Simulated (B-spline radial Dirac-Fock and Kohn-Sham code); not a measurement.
## Elastic scattering of 1.88 keV positrons by atomic uranium

Model: relativistic (Dirac) partial waves in the static field of the Dirac-Fock atom, without polarisation or absorption potentials. Program: a radial atomic solver.

```tsv
θ (°)	dσ/dΩ (a₀²/sr)
0	521
1	468
2	349
3	230
5	91.9
7	40.8
10	15.1
15	4.68
20	2.12
25	1.14
30	0.685
40	0.309
50	0.167
60	0.101
70	0.0667
80	0.0470
90	0.0349
100	0.0272
110	0.0220
120	0.0185
130	0.0161
140	0.0143
150	0.0132
160	0.0124
170	0.0119
180	0.0118
```

The total elastic cross section is 10.7 a₀², the first transport cross section 0.581 a₀² and the second, weighted with (3/2) sin²θ, 1.13 a₀². The mean deflection is ⟨1 − cos θ⟩ = 0.0542, and 1.2 % of the collisions scatter beyond 90°.

Values without a named source are computed, but for edge energies of neutral atoms, which are taken from tables.
